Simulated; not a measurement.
A nudged elastic band was laid between two geometries of ClH₅HfO₄ (11 atoms, charge 0, multiplicity 1).

Method: RKS B3LYP-D4/def2-SVP.

```yaml
movable_images: 7
climbing_image: yes
spring: 5.0 eV/Å²
optimiser: quadratic models (default)
start_path: through a guess of the saddle point
force_threshold: 0.05 eV/Å
iteration_limit: 60
end_points: relaxed
```

Initial state:

```xyz
11
Properties=species:S:1:pos:R:3
Hf -0.096 0.015 0.312
Cl -0.384 -0.149 2.734
O 1.752 -0.172 -0.417
H 2.093 -0.870 -0.985
O -1.231 1.298 -0.576
H -1.644 1.969 -1.119
O -0.796 -1.703 -0.216
H -1.277 -2.509 -0.403
O 1.232 1.840 1.095
H 2.094 1.559 0.741
H 1.297 1.820 2.062
```

Final state:

```xyz
11
Properties=species:S:1:pos:R:3
Hf 0.409 0.099 -0.239
Cl -1.086 1.091 3.023
O 1.724 -0.206 -1.624
H 2.162 -0.462 -2.436
O -0.927 1.341 -0.878
H -1.699 1.900 -0.971
O -0.372 -1.591 0.283
H -0.918 -2.258 0.701
O 1.371 0.899 1.323
H 2.253 1.183 1.582
H 0.122 1.102 2.466
```

**Question.** What changes between the two ends?

**Answer.** Bonds broken: Hf1–Cl2, O9–H11. Bonds formed: Cl2–H11. ClH5HfO4 becomes ClH + H4HfO4.

**Question.** What energy profile does the band end with?

**Answer.** The run converged. The highest image is number 7 of 0 to 8, 0.89 eV above the first end and 0.05 eV above the last; the last end lies 0.84 eV above the first. A vibrational analysis at the climbing image gives one clearly imaginary mode, 221i cm⁻¹: a first-order saddle point. The orbitals stay closed-shell, which can raise the energy where a bond breaks towards radicals; this wasn't checked here.

```json
{"image": "0", "path coordinate (Å)": "0.00", "energy (eV)": "0.00", "Hf1–Cl2 (Å)": "2.44", "O9–H11 (Å)": "0.97", "Cl2–H11 (Å)": "2.67"}
{"image": "1", "path coordinate (Å)": "0.60", "energy (eV)": "0.01", "Hf1–Cl2 (Å)": "2.45", "O9–H11 (Å)": "0.97", "Cl2–H11 (Å)": "2.62"}
{"image": "2", "path coordinate (Å)": "1.19", "energy (eV)": "0.06", "Hf1–Cl2 (Å)": "2.47", "O9–H11 (Å)": "0.97", "Cl2–H11 (Å)": "2.55"}
{"image": "3", "path coordinate (Å)": "1.79", "energy (eV)": "0.14", "Hf1–Cl2 (Å)": "2.48", "O9–H11 (Å)": "0.97", "Cl2–H11 (Å)": "2.52"}
{"image": "4", "path coordinate (Å)": "2.39", "energy (eV)": "0.23", "Hf1–Cl2 (Å)": "2.51", "O9–H11 (Å)": "0.97", "Cl2–H11 (Å)": "2.44"}
{"image": "5", "path coordinate (Å)": "2.98", "energy (eV)": "0.32", "Hf1–Cl2 (Å)": "2.55", "O9–H11 (Å)": "0.98", "Cl2–H11 (Å)": "2.25"}
{"image": "6", "path coordinate (Å)": "3.58", "energy (eV)": "0.53", "Hf1–Cl2 (Å)": "2.71", "O9–H11 (Å)": "1.03", "Cl2–H11 (Å)": "1.89"}
{"image": "7", "path coordinate (Å)": "4.18", "energy (eV)": "0.89", "Hf1–Cl2 (Å)": "3.05", "O9–H11 (Å)": "1.39", "Cl2–H11 (Å)": "1.43"}
{"image": "8", "path coordinate (Å)": "4.93", "energy (eV)": "0.84", "Hf1–Cl2 (Å)": "3.72", "O9–H11 (Å)": "1.70", "Cl2–H11 (Å)": "1.33"}
```

**Question.** What is the geometry of the highest image?

**Answer.** 
```xyz
11
Properties=species:S:1:pos:R:3:forces:R:3
Hf 0.296 0.154 -0.082 0.00 0.00 0.00
Cl -1.024 0.898 2.567 -0.01 0.00 0.00
O 1.667 -0.106 -1.421 0.00 -0.01 0.00
H 2.095 -0.517 -2.173 0.00 0.01 0.00
O -0.990 1.348 -0.894 0.00 0.00 0.00
H -1.789 1.865 -1.000 0.00 0.00 0.00
O -0.389 -1.619 0.275 0.00 0.00 0.00
H -0.979 -2.269 0.660 0.00 0.00 0.00
O 1.436 0.989 1.423 0.00 0.00 0.00
H 2.349 1.256 1.577 0.00 0.00 0.00
H 0.367 1.099 2.298 0.01 0.00 0.00
```

**Question.** What are the harmonic wavenumbers there?

**Answer.** 221i, 52, 89, 105, 117, 142, 160, 177, 186, 195, 231, 262, 289, 326, 351, 506, 575, 686, 690, 710, 804, 994, 1482, 3894, 3970, 3973, 3980 cm⁻¹.

Time of the run: 6.8 min on 4 threads of Arm Neoverse V2 (shared host), peak memory 0.37 GiB.
